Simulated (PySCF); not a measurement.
**[Dy(HCOO)]2+ at several levels of theory**

Computed with PySCF 2.14.0 (density fitting, no spin-orbit coupling) at the geometry relaxed with r2SCAN:

```xyz
5
[Dy(HCOO)]2+ (singlet in the valence; each metal's 4f electrons, 9 of them, lie in its core potential, out of spins and levels)
Dy    0.0000    0.0000   -0.2572
O     1.0899    0.0000    1.5710
O    -1.0899    0.0000    1.5710
C     0.0000    0.0000    2.2593
H     0.0000    0.0000    3.3675
```

```tsv
level	basis	state	HOMO (eV)	gap (eV)	charge on Dy1 (e)	population of f-type functions on Dy1 (polarisation alone where 4f lies in the core)	dipole about the centre of mass (D)	largest force component (eV/Å)
r2SCAN	Dy lcecp-1-SVP with ECP55, O def2-SVP, C def2-SVP, H def2-SVP	singlet	-19.12	5.02	1.92	0.05	2.51	0.02
r2SCAN	Dy lcecp-1-TZVP with ECP55, O def2-TZVP, C def2-TZVP, H def2-TZVP	singlet	-18.96	5.07	2.07	0.05	2.41	0.56
```

In the lcecp rows the 4f levels are missing from HOMO and gap, and the state counts the valence alone.

Charges are Mulliken's, which hang on the basis. The relaxation used the grid (50, 194), these runs (75, 302) or, all-electron (x2c bases, spin-free X2C Hamiltonian), (99, 590).

Question: Order these levels, in the first row's basis, by the HOMO–LUMO gap they give here, smallest first.
A. TPSSh
B. B3LYP
C. PBE
D. PBE0

Answer: C (4.14 eV), A (5.36 eV), B (5.90 eV), D (6.61 eV).

Question: And their other results?

Answer: 
| level | state | HOMO (eV) | gap (eV) | charge on Dy1 (e) | population of f-type functions on Dy1 (polarisation alone where 4f lies in the core) | dipole about the centre of mass (D) | largest force component (eV/Å) |
| --- | --- | --- | --- | --- | --- | --- | --- |
| PBE | singlet | -18.89 | 4.14 | 1.82 | 0.05 | 2.06 | 0.62 |
| PBE0 | singlet | -20.44 | 6.61 | 1.92 | 0.05 | 2.59 | 0.48 |
| B3LYP | singlet | -20.15 | 5.90 | 1.89 | 0.05 | 2.47 | 0.16 |
| TPSSh | singlet | -19.49 | 5.36 | 1.91 | 0.05 | 2.45 | 0.30 |

In the first row's basis the gap widens with exact exchange: 4.1 to 5.0 eV for PBE, r2SCAN (none); 5.4 to 6.6 eV for TPSSh, B3LYP, PBE0 (a fixed share).

No frequency check is given that shows the relaxed geometry to be a minimum. An lcecp potential fixes the number of 4f electrons, so in runs with it no electron can move into or out of that shell.

Run times: 6 timed runs behind this (inputs of 5 atoms) needed 2.9 to 17 s of wall time each (median 3.8 s), on 2 threads of Arm Neoverse V1. The hosts were shared, so the times are rough.
